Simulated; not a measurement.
The numbers below are computed, except where a source is named.
All-electron atom: the lutetium ion Lu8+ in [Kr] 4d10 4f13 5s2 5p2 (the NIST ground configuration).

Level of theory: Dirac Kohn-Sham, BP86, spin-unpolarised, spherical densities, point nucleus; open shells are shared between the two j in proportion to 2j + 1 (a radial shooting solver on a logarithmic mesh with Libxc functionals).

Energy parts (eV):
part                      energy
total                 -396302.12
kinetic                441910.24
electron-nucleus      -977647.20
Hartree                147590.20
exchange-correlation    -8155.36

Orbitals (lengths in bohr, moments of r in powers of bohr; r(90%) holds 90 % of the orbital's charge):
orbital      occ.  eigenvalue (eV)  <1/r>  r(90%)       <r^4>      <r>
1s1/2           2        -63302.94  82.26  0.0351   7.067e-07  0.01932
2s1/2           2        -10874.74  19.90   0.127   0.0001075  0.08122
2p1/2           2        -10385.05  19.86   0.112  0.00006528  0.06739
2p3/2           4        -9266.832  16.96   0.122  0.00009198  0.07501
3s1/2           2        -2562.186  7.295   0.312    0.004020   0.2121
3p1/2           2        -2345.646  7.210   0.304    0.003577   0.2020
3p3/2           4        -2107.105  6.464   0.323    0.004614   0.2162
3d3/2           4        -1739.798  6.354   0.296    0.003184   0.1898
3d5/2           6        -1687.717  6.175   0.301    0.003442   0.1942
4s1/2           2        -610.9584  3.056   0.686     0.09652   0.4775
4p1/2           2        -522.7525  2.946   0.705      0.1068   0.4844
4p3/2           4        -468.3776  2.687   0.752      0.1380   0.5168
4d3/2           4        -323.2900  2.470   0.809      0.1827   0.5385
4d5/2           6        -313.3194  2.408   0.825      0.1980   0.5497
4f5/2     5.57143        -134.1632  1.945    1.07      0.5738   0.6470
4f7/2     7.42857        -132.4806  1.921    1.08      0.6025   0.6551
5s1/2           2        -176.6180  1.234    1.55       2.491    1.091
5p1/2    0.666667        -149.1757  1.136    1.67       3.374    1.172
5p3/2     1.33333        -139.7087  1.060    1.76       4.197    1.240

The highest occupied level is 4f7/2 at -132.48 eV. For comparison, the ionisation energy in NIST's Atomic Spectra Database is 159 eV (theoretical). In exact Kohn-Sham theory the highest level is minus the ionisation energy, but local and semilocal functionals leave it too shallow, through self-interaction and a potential that decays too fast; potentials with the right tail come closer.

Beside tabulated values, note that spin-unpolarised runs miss the spin-polarisation part of the exchange energy of open shells.

The run behind this took 0.15 s of wall time on one thread of Intel Xeon Platinum 8375C. The host was shared, so the time is rough.
